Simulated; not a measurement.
Input file for `C[Si@H](N)[Si@@H](N)F`:

```yaml
crystal:
  periodic: [false, false, false]
  atoms:
    - {symbol: C, position_ang: [-0.131082, 0.653091, 1.944980]}
    - {symbol: Si, position_ang: [-0.448306, -0.641819, 0.635084]}
    - {symbol: N, position_ang: [1.016272, -1.548137, 0.412490]}
    - {symbol: Si, position_ang: [-0.830787, 0.335592, -1.460118]}
    - {symbol: N, position_ang: [0.634281, 1.098161, -1.872369]}
    - {symbol: F, position_ang: [-1.268554, -0.827572, -2.495186]}
    - {symbol: H, position_ang: [-1.028591, 1.251673, 2.118911]}
    - {symbol: H, position_ang: [0.145834, 0.188703, 2.895679]}
    - {symbol: H, position_ang: [0.674570, 1.323647, 1.639055]}
    - {symbol: H, position_ang: [-1.627229, -1.459650, 1.066726]}
    - {symbol: H, position_ang: [1.506911, -1.874159, 1.232367]}
    - {symbol: H, position_ang: [1.028914, -2.265679, -0.297030]}
    - {symbol: H, position_ang: [-1.911664, 1.350815, -1.562062]}
    - {symbol: H, position_ang: [1.511419, 0.671432, -1.619890]}
    - {symbol: H, position_ang: [0.728020, 1.743901, -2.638636]}
basis:
  gaussian: {orbitals: def2-TZVPP}
correlation: {method: ccsd_t}
```

```sh
$ dft run in.yaml --threads 2 --pin off --events-out ev --progress --plain --max-ram 22528MiB --backend cuda --devices 0, --max-vram 18GiB
```

Log, shortened:

```
Functional definition: HF
1944 factors; integrals over basis functions are off by at most 1.1e-3 eV
mean field evaluation 1: about -22567.3806 eV, gradient 5.6e1 eV
mean field evaluation 2: about -22567.6604 eV, gradient 5.6e1 eV
mean field evaluation 4: about -22574.2146 eV, gradient 4.3e0 eV
mean field evaluation 8: about -22574.3040 eV, gradient 2.7e-1 eV
mean field evaluation 16: about -22574.3043 eV, gradient 1.9e-6 eV
mean field -22574.30427143 eV, -829.5903805621 hartree, gradient 1.9e-6 eV, S^2 0.000000; 0 other end points of the search recorded, 0 dependent functions left out
14 core orbitals not correlated: weight in the atoms' cores, before any rotation towards them, 1.000 or more for the frozen orbitals, at most 0.000 for the correlated occupied ones
reference -22574.30427143 eV, -829.5903805621 hartree; 19, 19 occupied and 301, 301 virtual orbitals, 1944 factors
second order -29.96807638 eV of doubles, -0.00000000 eV of singles
cycle   1  -30.62678157 eV  change   -6.6e-1 eV  update   1.1e-1
cycle   2  -31.29558830 eV  change   -6.7e-1 eV  update   3.2e-2
cycle   3  -31.43816871 eV  change   -1.4e-1 eV  update   1.6e-2
cycle   4  -31.42689676 eV  change    1.1e-2 eV  update   3.8e-3
cycle   5  -31.42468706 eV  change    2.2e-3 eV  update   1.7e-3
cycle   6  -31.42538469 eV  change   -7.0e-4 eV  update   5.4e-4
cycle   7  -31.42510901 eV  change    2.8e-4 eV  update   1.9e-4
cycle   8  -31.42502788 eV  change    8.1e-5 eV  update   6.5e-5
cycle   9  -31.42505075 eV  change   -2.3e-5 eV  update   2.6e-5
perturbative correction -1.12281271 eV, -0.0412626062 hartree
Total energy: -22606.85213489 eV, -830.7864924825 hartree
```

It took 6.5 s on 2 threads of an AMD EPYC 7R13 on a shared host and a share of an NVIDIA H100 80 GB, with 0.88 GiB of host memory at the peak.

Correlation energy per correlated electron: -0.857 eV. T1 diagnostic: 0.0112.
